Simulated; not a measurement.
Nudged elastic band run: CH10O2Si2

Input file:

```yaml
crystal:
  periodic: [false, false, false]
  atoms:
    - { symbol: Si, position_ang: [-1.616443, -0.526641, 0.259067] }
    - { symbol: O, position_ang: [-0.756969, -1.88415, -0.138057] }
    - { symbol: O, position_ang: [-0.899913, 0.848735, -0.327814] }
    - { symbol: Si, position_ang: [-0.575564, 1.702467, -1.714719] }
    - { symbol: H, position_ang: [-2.952783, -0.707344, -0.365752] }
    - { symbol: H, position_ang: [-1.702667, -0.344923, 1.734401] }
    - { symbol: H, position_ang: [1.363988, -1.224551, 2.017398] }
    - { symbol: C, position_ang: [1.958957, -0.602978, 1.332947] }
    - { symbol: H, position_ang: [0.112224, -1.975562, 0.26529] }
    - { symbol: H, position_ang: [-1.84278, 1.988196, -2.455934] }
    - { symbol: H, position_ang: [0.078633, 2.984908, -1.327982] }
    - { symbol: H, position_ang: [0.34132, 0.927165, -2.605278] }
    - { symbol: H, position_ang: [2.292993, -1.196658, 0.470741] }
    - { symbol: H, position_ang: [2.841369, -0.235853, 1.871789] }
    - { symbol: H, position_ang: [1.357834, 0.247089, 0.983904] }
basis:
  gaussian: { orbitals: def2-SVP }
hamiltonian:
  xc: pbe0
  dispersion: d4
neb:
  order_check: false
  images: 7
  f_tol: 0.03
  max_iterations: 60
  final_atoms:
    - { symbol: Si, position_ang: [-0.62158329, -0.00757285, 0.96457833] }
    - { symbol: O, position_ang: [1.07541357, -2.12876873, -0.81432314] }
    - { symbol: O, position_ang: [-0.27711189, 0.36127301, -0.64342331] }
    - { symbol: Si, position_ang: [-0.69576947, 1.50150739, -1.78436133] }
    - { symbol: H, position_ang: [-1.47690168, -1.23213399, 0.98149591] }
    - { symbol: H, position_ang: [-1.42343606, 1.13161215, 1.51410008] }
    - { symbol: H, position_ang: [0.76228266, -1.24375003, -1.05581955] }
    - { symbol: C, position_ang: [0.96176788, -0.26147034, 1.90201626] }
    - { symbol: H, position_ang: [0.29424768, -2.67656311, -0.94244742] }
    - { symbol: H, position_ang: [-1.38435792, 2.65488039, -1.12615363] }
    - { symbol: H, position_ang: [0.54405593, 1.97507973, -2.46512365] }
    - { symbol: H, position_ang: [-1.61181819, 0.88923894, -2.79350154] }
    - { symbol: H, position_ang: [1.51792403, -1.08014741, 1.42077857] }
    - { symbol: H, position_ang: [0.75535044, -0.53220727, 2.94938891] }
    - { symbol: H, position_ang: [1.58013533, 0.64892212, 1.89279651] }
  initial_path:
    images:
      - { positions_ang: [[-1.616443, -0.526641, 0.259067], [-0.756969, -1.88415, -0.138057], [-0.899913, 0.848735, -0.327814], [-0.575564, 1.702467, -1.714719], [-2.952783, -0.707344, -0.365752], [-1.702667, -0.344923, 1.734401], [1.363988, -1.224551, 2.017398], [1.958957, -0.602978, 1.332947], [0.112224, -1.975562, 0.26529], [-1.84278, 1.988196, -2.455934], [0.078633, 2.984908, -1.327982], [0.34132, 0.927165, -2.605278], [2.292993, -1.196658, 0.470741], [2.841369, -0.235853, 1.871789], [1.357834, 0.247089, 0.983904]] }
      - { positions_ang: [[-1.38260333, -0.45696513, 0.36919741], [-0.51546565, -1.82648475, -0.23625981], [-0.79572619, 0.86262097, -0.35390281], [-0.63294775, 1.66312816, -1.75471423], [-2.66986284, -0.81641532, -0.12547165], [-1.53493384, -0.09992424, 1.75891326], [1.26286556, -1.23957465, 1.62157731], [1.77775521, -0.6151195, 1.41214429], [0.20045218, -1.82810955, -0.15406694], [-1.92177279, 2.01382149, -2.3012667], [0.11741617, 2.87847632, -1.50615358], [0.08119606, 0.82373165, -2.68232112], [2.25638644, -1.20604284, 0.71775004], [2.34518819, -0.43141556, 2.05328175], [1.41225158, 0.27817296, 1.18129378]] }
      - { positions_ang: [[-1.14876365, -0.38728926, 0.47932783], [-0.27396229, -1.7688195, -0.33446261], [-0.69153938, 0.87650693, -0.37999162], [-0.6903315, 1.62378932, -1.79470946], [-2.38694268, -0.92548663, 0.11480871], [-1.36720069, 0.14507453, 1.78342552], [1.16174313, -1.25459831, 1.22575661], [1.59655342, -0.627261, 1.49134158], [0.28868036, -1.6806571, -0.57342388], [-2.00076559, 2.03944699, -2.1465994], [0.15619935, 2.77204463, -1.68432517], [-0.17892789, 0.72029829, -2.75936424], [2.21977987, -1.21542767, 0.96475908], [1.84900738, -0.62697813, 2.2347745], [1.46666916, 0.30925691, 1.37868356]] }
      - { positions_ang: [[-0.91492398, -0.31761339, 0.58945824], [-0.03245894, -1.71115425, -0.43266542], [-0.58735257, 0.8903929, -0.40608043], [-0.74771525, 1.58445048, -1.83470469], [-2.10402251, -1.03455795, 0.35508906], [-1.19946753, 0.39007329, 1.80793778], [1.06062069, -1.26962196, 0.82993592], [1.41535163, -0.63940251, 1.57053887], [0.37690854, -1.53320465, -0.99278082], [-2.07975838, 2.06507248, -1.9919321], [0.19498252, 2.66561295, -1.86249675], [-0.43905183, 0.61686494, -2.83640735], [2.18317331, -1.22481251, 1.21176811], [1.35282657, -0.82254069, 2.41626724], [1.52108674, 0.34034087, 1.57607334]] }
      - { positions_ang: [[-0.68108431, -0.24793752, 0.69958865], [0.20904441, -1.653489, -0.53086822], [-0.48316576, 0.90427887, -0.43216923], [-0.805099, 1.54511164, -1.87469992], [-1.82110235, -1.14362927, 0.59536941], [-1.03173437, 0.63507206, 1.83245003], [0.95949826, -1.28464561, 0.43411523], [1.23414984, -0.65154401, 1.64973616], [0.46513671, -1.3857522, -1.41213777], [-2.15875118, 2.09069797, -1.8372648], [0.23376569, 2.55918127, -2.04066833], [-0.69917577, 0.51343159, -2.91345047], [2.14656674, -1.23419735, 1.45877715], [0.85664576, -1.01810325, 2.59775999], [1.57550432, 0.37142483, 1.77346312]] }
      - { positions_ang: [[-0.66620905, -0.18784636, 0.76583607], [0.4256367, -1.77230893, -0.60173195], [-0.43165229, 0.7685274, -0.48498275], [-0.77776662, 1.53421057, -1.85211527], [-1.73505218, -1.16575545, 0.69190104], [-1.1296598, 0.75920708, 1.75286255], [0.91019436, -1.27442172, 0.06163154], [1.16605435, -0.55402559, 1.71280618], [0.42241446, -1.70845493, -1.29471518], [-1.96515286, 2.23174358, -1.65948701], [0.31133825, 2.41315588, -2.14678216], [-0.92733638, 0.60738343, -2.88346324], [1.98940606, -1.19568486, 1.44927751], [0.83132193, -0.89662926, 2.68566722], [1.57666208, 0.44079915, 1.80329647]] }
      - { positions_ang: [[-0.6513338, -0.12775519, 0.83208349], [0.64222899, -1.89112887, -0.67259568], [-0.38013883, 0.63277594, -0.53779627], [-0.75043424, 1.52330951, -1.82953063], [-1.64900202, -1.18788163, 0.78843266], [-1.22758522, 0.8833421, 1.67327506], [0.86089046, -1.26419782, -0.31085216], [1.09795886, -0.45650717, 1.77587621], [0.3796922, -2.03115766, -1.17729259], [-1.77155455, 2.37278918, -1.48170921], [0.38891081, 2.2671305, -2.25289599], [-1.15549698, 0.70133526, -2.85347601], [1.83224539, -1.15717238, 1.43977786], [0.8059981, -0.77515526, 2.77357445], [1.57781983, 0.51017347, 1.83312982]] }
      - { positions_ang: [[-0.63645855, -0.06766402, 0.89833091], [0.85882128, -2.0099488, -0.74345941], [-0.32862536, 0.49702448, -0.59060979], [-0.72310185, 1.51240845, -1.80694598], [-1.56295185, -1.21000781, 0.88496428], [-1.32551064, 1.00747713, 1.59368757], [0.81158656, -1.25397393, -0.68333585], [1.02986337, -0.35898876, 1.83894623], [0.33696994, -2.35386039, -1.05987001], [-1.57795623, 2.51383479, -1.30393142], [0.46648337, 2.12110511, -2.35900982], [-1.38365759, 0.7952871, -2.82348877], [1.67508471, -1.11865989, 1.43027822], [0.78067427, -0.65368127, 2.86148168], [1.57897758, 0.5795478, 1.86296316]] }
      - { positions_ang: [[-0.62158329, -0.00757285, 0.96457833], [1.07541357, -2.12876873, -0.81432314], [-0.27711189, 0.36127301, -0.64342331], [-0.69576947, 1.50150739, -1.78436133], [-1.47690168, -1.23213399, 0.98149591], [-1.42343606, 1.13161215, 1.51410008], [0.76228266, -1.24375003, -1.05581955], [0.96176788, -0.26147034, 1.90201626], [0.29424768, -2.67656311, -0.94244742], [-1.38435792, 2.65488039, -1.12615363], [0.54405593, 1.97507973, -2.46512365], [-1.61181819, 0.88923894, -2.79350154], [1.51792403, -1.08014741, 1.42077857], [0.75535044, -0.53220727, 2.94938891], [1.58013533, 0.64892212, 1.89279651]] }
```

Run as:

```bash
$ dft run input.yaml --threads 4 --pin off --max-ram 5120MiB --backend cpu --events-out ev --progress --plain --runs-dir out
```

Output, in part (warnings, iteration lines):

```
NEB end point (image 0): max|allowed force component| = 2.235e-2 eV/Å (the criterion of neb.relax_end_points is 1.000e-2)
NEB end point (image 8): max|allowed force component| = 2.453e-2 eV/Å (the criterion of neb.relax_end_points is 1.000e-2)
NEB iter   1: max|band force component| = 7.879e1 eV/Å  barrier→ = 17.4173 eV  barrier← = 16.5915 eV  Δτ_max = 0.2000 Å  (218 SCF iters)
NEB iter   2: max|band force component| = 1.956e1 eV/Å  barrier→ = 3.2891 eV  barrier← = 2.4634 eV  Δτ_max = 0.2000 Å  (203 SCF iters)
NEB iter   3: max|band force component| = 8.613e0 eV/Å  barrier→ = 2.9748 eV  barrier← = 2.1490 eV  Δτ_max = 0.1993 Å  (191 SCF iters)
NEB iter   4: max|band force component| = 1.925e0 eV/Å  barrier→ = 2.9479 eV  barrier← = 2.1221 eV  Δτ_max = 0.2000 Å  (195 SCF iters)
NEB iter   5: max|band force component| = 2.821e0 eV/Å  barrier→ = 2.9365 eV  barrier← = 2.1108 eV  Δτ_max = 0.1034 Å  (190 SCF iters)
NEB iter   6: max|band force component| = 1.681e0 eV/Å  barrier→ = 2.8666 eV  barrier← = 2.0409 eV  Δτ_max = 0.1027 Å  (176 SCF iters)
NEB iter   7: max|band force component| = 1.613e0 eV/Å  barrier→ = 2.7036 eV  barrier← = 1.8779 eV  Δτ_max = 0.1009 Å  (180 SCF iters)
NEB iter   8: max|band force component| = 1.109e0 eV/Å  barrier→ = 2.4781 eV  barrier← = 1.6524 eV  Δτ_max = 0.1006 Å  (180 SCF iters)
NEB iter   9: max|band force component| = 9.082e-1 eV/Å  barrier→ = 2.2824 eV  barrier← = 1.4566 eV  Δτ_max = 0.1016 Å  (180 SCF iters)
NEB iter  10: max|band force component| = 8.684e-1 eV/Å  barrier→ = 1.7957 eV  barrier← = 0.9700 eV  Δτ_max = 0.0996 Å  (178 SCF iters)
NEB iter  11: max|band force component| = 6.330e-1 eV/Å  barrier→ = 1.7554 eV  barrier← = 0.9297 eV  CI = image 5  Δτ_max = 0.2000 Å  (183 SCF iters)
NEB iter  12: max|band force component| = 1.279e0 eV/Å  barrier→ = 1.9311 eV  barrier← = 1.1053 eV  CI = image 5  Δτ_max = 0.1008 Å  (182 SCF iters)
NEB iter  13: max|band force component| = 1.528e0 eV/Å  barrier→ = 2.0557 eV  barrier← = 1.2300 eV  CI = image 5  Δτ_max = 0.2000 Å  (188 SCF iters)
NEB iter  14: max|band force component| = 1.402e0 eV/Å  barrier→ = 2.5971 eV  barrier← = 1.7714 eV  CI = image 5  Δτ_max = 0.1976 Å  (182 SCF iters)
NEB iter  15: max|band force component| = 1.252e0 eV/Å  barrier→ = 2.9633 eV  barrier← = 2.1376 eV  CI = image 5  Δτ_max = 0.2000 Å  (186 SCF iters)
NEB iter  16: max|band force component| = 1.042e0 eV/Å  barrier→ = 3.0569 eV  barrier← = 2.2312 eV  CI = image 5  Δτ_max = 0.0998 Å  (173 SCF iters)
NEB iter  17: max|band force component| = 5.750e-1 eV/Å  barrier→ = 2.9879 eV  barrier← = 2.1622 eV  CI = image 5  Δτ_max = 0.1981 Å  (171 SCF iters)
NEB iter  18: max|band force component| = 3.372e-1 eV/Å  barrier→ = 2.9108 eV  barrier← = 2.0850 eV  CI = image 5  Δτ_max = 0.1253 Å  (179 SCF iters)
NEB iter  19: max|band force component| = 2.955e-1 eV/Å  barrier→ = 2.8907 eV  barrier← = 2.0649 eV  CI = image 5  Δτ_max = 0.0684 Å  (178 SCF iters)
NEB iter  20: max|band force component| = 2.409e-1 eV/Å  barrier→ = 2.8844 eV  barrier← = 2.0587 eV  CI = image 5  Δτ_max = 0.0983 Å  (175 SCF iters)
NEB iter  21: max|band force component| = 2.674e-1 eV/Å  barrier→ = 2.8794 eV  barrier← = 2.0536 eV  CI = image 5  Δτ_max = 0.0492 Å  (175 SCF iters)
NEB iter  22: max|band force component| = 1.399e-1 eV/Å  barrier→ = 2.8742 eV  barrier← = 2.0484 eV  CI = image 5  Δτ_max = 0.0494 Å  (172 SCF iters)
NEB iter  23: max|band force component| = 1.912e-1 eV/Å  barrier→ = 2.8672 eV  barrier← = 2.0414 eV  CI = image 5  Δτ_max = 0.0246 Å  (170 SCF iters)
NEB iter  24: max|band force component| = 1.651e-1 eV/Å  barrier→ = 2.8641 eV  barrier← = 2.0383 eV  CI = image 5  Δτ_max = 0.0493 Å  (169 SCF iters)
NEB iter  25: max|band force component| = 1.250e-1 eV/Å  barrier→ = 2.8573 eV  barrier← = 2.0315 eV  CI = image 5  Δτ_max = 0.0492 Å  (170 SCF iters)
NEB iter  26: max|band force component| = 1.473e-1 eV/Å  barrier→ = 2.8503 eV  barrier← = 2.0246 eV  CI = image 5  Δτ_max = 0.0246 Å  (172 SCF iters)
NEB iter  27: max|band force component| = 1.253e-1 eV/Å  barrier→ = 2.8470 eV  barrier← = 2.0213 eV  CI = image 5  Δτ_max = 0.0246 Å  (170 SCF iters)
NEB iter  28: max|band force component| = 7.208e-2 eV/Å  barrier→ = 2.8439 eV  barrier← = 2.0181 eV  CI = image 5  Δτ_max = 0.0246 Å  (167 SCF iters)
NEB iter  29: max|band force component| = 8.563e-2 eV/Å  barrier→ = 2.8408 eV  barrier← = 2.0151 eV  CI = image 5  Δτ_max = 0.0123 Å  (167 SCF iters)
NEB iter  30: max|band force component| = 7.143e-2 eV/Å  barrier→ = 2.8393 eV  barrier← = 2.0136 eV  CI = image 5  Δτ_max = 0.0123 Å  (160 SCF iters)
NEB iter  31: max|band force component| = 7.228e-2 eV/Å  barrier→ = 2.8379 eV  barrier← = 2.0122 eV  CI = image 5  Δτ_max = 0.0123 Å  (161 SCF iters)
NEB iter  32: max|band force component| = 7.353e-2 eV/Å  barrier→ = 2.8365 eV  barrier← = 2.0108 eV  CI = image 5  Δτ_max = 0.0246 Å  (162 SCF iters)
NEB iter  33: max|band force component| = 7.721e-2 eV/Å  barrier→ = 2.8338 eV  barrier← = 2.0080 eV  CI = image 5  Δτ_max = 0.0491 Å  (168 SCF iters)
NEB iter  34: max|band force component| = 8.637e-2 eV/Å  barrier→ = 2.8286 eV  barrier← = 2.0029 eV  CI = image 5  Δτ_max = 0.0492 Å  (165 SCF iters)
NEB iter  35: max|band force component| = 9.394e-2 eV/Å  barrier→ = 2.8238 eV  barrier← = 1.9981 eV  CI = image 5  Δτ_max = 0.0491 Å  (166 SCF iters)
NEB iter  36: max|band force component| = 1.004e-1 eV/Å  barrier→ = 2.8193 eV  barrier← = 1.9936 eV  CI = image 5  Δτ_max = 0.0491 Å  (167 SCF iters)
NEB iter  37: max|band force component| = 1.094e-1 eV/Å  barrier→ = 2.8150 eV  barrier← = 1.9892 eV  CI = image 5  Δτ_max = 0.0492 Å  (171 SCF iters)
NEB iter  38: max|band force component| = 1.096e-1 eV/Å  barrier→ = 2.8108 eV  barrier← = 1.9850 eV  CI = image 5  Δτ_max = 0.0492 Å  (174 SCF iters)
NEB iter  39: max|band force component| = 1.196e-1 eV/Å  barrier→ = 2.8068 eV  barrier← = 1.9811 eV  CI = image 5  Δτ_max = 0.0492 Å  (173 SCF iters)
NEB iter  40: max|band force component| = 1.171e-1 eV/Å  barrier→ = 2.8030 eV  barrier← = 1.9773 eV  CI = image 5  Δτ_max = 0.0983 Å  (171 SCF iters)
NEB iter  41: max|band force component| = 1.287e-1 eV/Å  barrier→ = 2.7958 eV  barrier← = 1.9700 eV  CI = image 5  Δτ_max = 0.1964 Å  (173 SCF iters)
NEB iter  42: max|band force component| = 8.054e-2 eV/Å  barrier→ = 2.7884 eV  barrier← = 1.9627 eV  CI = image 5  Δτ_max = 0.1961 Å  (174 SCF iters)
NEB iter  43: max|band force component| = 1.851e-1 eV/Å  barrier→ = 2.7811 eV  barrier← = 1.9553 eV  CI = image 5  Δτ_max = 0.0988 Å  (176 SCF iters)
NEB iter  44: max|band force component| = 3.572e-1 eV/Å  barrier→ = 2.7752 eV  barrier← = 1.9495 eV  CI = image 5  Δτ_max = 0.0492 Å  (173 SCF iters)
NEB iter  45: max|band force component| = 2.051e-1 eV/Å  barrier→ = 2.7716 eV  barrier← = 1.9459 eV  CI = image 5  Δτ_max = 0.0492 Å  (174 SCF iters)
NEB iter  46: max|band force component| = 7.414e-2 eV/Å  barrier→ = 2.7680 eV  barrier← = 1.9422 eV  CI = image 5  Δτ_max = 0.0492 Å  (175 SCF iters)
NEB iter  47: max|band force component| = 1.129e-1 eV/Å  barrier→ = 2.7643 eV  barrier← = 1.9385 eV  CI = image 5  Δτ_max = 0.0246 Å  (169 SCF iters)
NEB iter  48: max|band force component| = 8.545e-2 eV/Å  barrier→ = 2.7624 eV  barrier← = 1.9366 eV  CI = image 5  Δτ_max = 0.0246 Å  (167 SCF iters)
NEB iter  49: max|band force component| = 7.176e-2 eV/Å  barrier→ = 2.7605 eV  barrier← = 1.9347 eV  CI = image 5  Δτ_max = 0.0247 Å  (163 SCF iters)
NEB iter  50: max|band force component| = 6.522e-2 eV/Å  barrier→ = 2.7586 eV  barrier← = 1.9328 eV  CI = image 5  Δτ_max = 0.0493 Å  (168 SCF iters)
NEB iter  51: max|band force component| = 7.706e-2 eV/Å  barrier→ = 2.7548 eV  barrier← = 1.9291 eV  CI = image 5  Δτ_max = 0.0491 Å  (168 SCF iters)
NEB iter  52: max|band force component| = 6.833e-2 eV/Å  barrier→ = 2.7511 eV  barrier← = 1.9254 eV  CI = image 5  Δτ_max = 0.0491 Å  (169 SCF iters)
NEB iter  53: max|band force component| = 7.385e-2 eV/Å  barrier→ = 2.7476 eV  barrier← = 1.9218 eV  CI = image 5  Δτ_max = 0.0492 Å  (167 SCF iters)
NEB iter  54: max|band force component| = 6.667e-2 eV/Å  barrier→ = 2.7441 eV  barrier← = 1.9184 eV  CI = image 5  Δτ_max = 0.0493 Å  (168 SCF iters)
NEB iter  55: max|band force component| = 7.077e-2 eV/Å  barrier→ = 2.7408 eV  barrier← = 1.9151 eV  CI = image 5  Δτ_max = 0.0493 Å  (166 SCF iters)
NEB iter  56: max|band force component| = 6.449e-2 eV/Å  barrier→ = 2.7377 eV  barrier← = 1.9120 eV  CI = image 5  Δτ_max = 0.0491 Å  (168 SCF iters)
NEB iter  57: max|band force component| = 6.567e-2 eV/Å  barrier→ = 2.7350 eV  barrier← = 1.9092 eV  CI = image 5  Δτ_max = 0.0491 Å  (166 SCF iters)
NEB iter  58: max|band force component| = 5.888e-2 eV/Å  barrier→ = 2.7325 eV  barrier← = 1.9067 eV  CI = image 5  Δτ_max = 0.0491 Å  (167 SCF iters)
NEB iter  59: max|band force component| = 5.776e-2 eV/Å  barrier→ = 2.7303 eV  barrier← = 1.9046 eV  CI = image 5  Δτ_max = 0.0491 Å  (166 SCF iters)
NEB iter  60: max|band force component| = 5.018e-2 eV/Å  barrier→ = 2.7285 eV  barrier← = 1.9028 eV  CI = image 5  Δτ_max = 0.0980 Å  (165 SCF iters)
Error: NEB band did not converge after 60 iterations: max|band force component| = 5.02e-2 eV/Å (threshold 3.0e-2); raise `neb.max_iterations` in a new run, which can start from the last band evaluated (`neb.initial_path`, with `crystal.atoms` and `neb.final_atoms` set to its first and last images), …
```

The run ended unconverged. The band didn't meet its force threshold, so its energies are provisional: the largest band force was still 0.05 eV/Å, and over the last iterations the top stayed at 2.73 eV. Neighbouring images lie up to 3.1 Å apart, so the band is torn or far too coarse. The orbitals stay closed-shell, which can raise the energy where a bond breaks towards radicals; this wasn't checked here.

Final band (atoms are numbered from 1 in the order of the input):

| image | path coordinate (Å) | energy (kcal/mol) | Si1–O2 (Å) | H7–C8 (Å) | Si1–C8 (Å) |
| --- | --- | --- | --- | --- | --- |
| 0 | 0.00 | 0.0 | 1.66 | 1.10 | 3.73 |
| 1 | 2.28 | 0.6 | 1.66 | 1.10 | 3.86 |
| 2 | 4.56 | 0.9 | 1.66 | 1.10 | 4.08 |
| 3 | 6.84 | 1.0 | 1.66 | 1.10 | 4.11 |
| 4 | 9.12 | 2.1 | 1.66 | 1.10 | 3.45 |
| 5 | 11.40 | 62.9 | 1.89 | 1.51 | 2.19 |
| 6 | 14.49 | 21.0 | 3.39 | 2.75 | 1.87 |
| 7 | 17.59 | 19.2 | 3.30 | 3.09 | 1.86 |
| 8 | 20.68 | 19.0 | 3.25 | 3.12 | 1.86 |

The run took 22 min on 4 threads of Arm Neoverse N1, with other jobs on the host, peak memory 0.34 GiB.
